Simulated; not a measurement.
Reactions of CH$_{4}$AlBrO$_{2}$ (`C[O][Al]([OH])[Br]`).

Program: an electronic-structure code. Geometries: PBE0-D4/def2-TZVP. ΔE: electronic, gas phase. CCSD(T)/CBS is the MP2 limit (def2-TZVPP, def2-QZVPP) plus CCSD(T) − MP2 in def2-TZVPP, frozen cores. This one scheme is used for every species. DFT in def2-TZVPP. B3LYP here is the variant with VWN-RPA as its local correlation; programs differ in this. Elements past krypton have def2 core potentials. For Br, I outer-core shells are correlated without core-valence functions, which leaves a few kJ/mol of doubt a bond. Scalar relativity is left out up to krypton. Each species was taken in one conformer, which may not be the lowest.

```json
{"reaction": "`C[O][Al]([OH])[Br]` + CH₄ → `C[O][Al]([CH3])[OH]` + HBr", "B3LYP-D4 (eV)": "1.68", "PBE0-D4 (eV)": "1.68", "ωB97X-V (eV)": "1.68"}
{"reaction": "`C[O][Al]([OH])[Br]` + `C[Si](O)(O)Br` → `CO[Si](C)(O)Br` + `[OH][Al]([OH])[Br]`", "B3LYP-D4 (eV)": "-0.05", "PBE0-D4 (eV)": "-0.04", "ωB97X-V (eV)": "-0.05"}
{"reaction": "`C[O][Al]([OH])[Br]` + `N[SiH]([SiH3])Cl` → `C[O][Al]([OH])[SiH3]` + `N[SiH](Cl)Br`", "B3LYP-D4 (eV)": "0.54", "PBE0-D4 (eV)": "0.51", "ωB97X-V (eV)": "0.54"}
{"reaction": "`C[O][Al]([OH])[Br]` + `[SiH3]N[SiH2]O[SiH3]` → `C[O][Al]([OH])[O][SiH3]` + `[SiH3]N[SiH2]Br`", "B3LYP-D4 (eV)": "0.26", "PBE0-D4 (eV)": "0.26", "ωB97X-V (eV)": "0.27"}
{"reaction": "`C[O][Al]([OH])[Br]` + `O=CCO` → `C[O][Al]([OH])[OH]` + `O=CCBr`", "B3LYP-D4 (eV)": "0.09", "PBE0-D4 (eV)": "0.21", "ωB97X-V (eV)": "0.16"}
{"reaction": "`C[O][Al]([OH])[Br]` + `[OH][Al]1[CH2][NH]1` → `[OH][Al]([OH])[Br]` + `C[O][Al]1[CH2][NH]1`", "B3LYP-D4 (eV)": "0.01", "PBE0-D4 (eV)": "0.01", "ωB97X-V (eV)": "0.01"}
{"reaction": "`C[O][Al]([OH])[Br]` + `N=CCO` → `COCC=N` + `[OH][Al]([OH])[Br]`", "B3LYP-D4 (eV)": "0.04", "PBE0-D4 (eV)": "0.06", "ωB97X-V (eV)": "0.03"}
{"reaction": "`C[O][Al]([OH])[Br]` + `CC(F)I` → `C[O][Al]([CH3])[OH]` + `FC(Br)I`", "B3LYP-D4 (eV)": "2.04", "PBE0-D4 (eV)": "2.08", "ωB97X-V (eV)": "2.11"}
```

Problem. Give the CCSD(T)/CBS values in the same order. (Best estimate.)

Solution. Computed: 1.71, -0.07, 0.54, 0.26, 0.07, 0.02, 0.00, 2.13 eV.

Largest T1 diagnostic: 0.014, for `O=CCO`.

Wall times of runs on species here (2 to 14 atoms): PBE0-D4/def2-TZVPP single point (22 runs), 0.25 to 5.5 s each on 2 to 4 threads, plus one NVIDIA H100 GPU for 3 of the runs; CCSD(T)/def2-QZVPP single point (2 runs), 4.8 to 6.5 s each on 2 threads; PBE0-D4/def2-TZVP relaxation (22 runs), 0.85 s to 4 min each on 2 to 4 threads, plus one NVIDIA H100 GPU for 4 of the runs; PBE0-D4/def2-TZVP vibrational analysis (18 runs), 1.7 s to 3.4 min each on 2 to 4 threads, plus one NVIDIA H100 GPU for 2 of the runs. They ran on various AMD EPYC, Arm Neoverse and Intel Xeon processors (where recorded). Some hosts and some GPUs were shared, and the program was a development build.
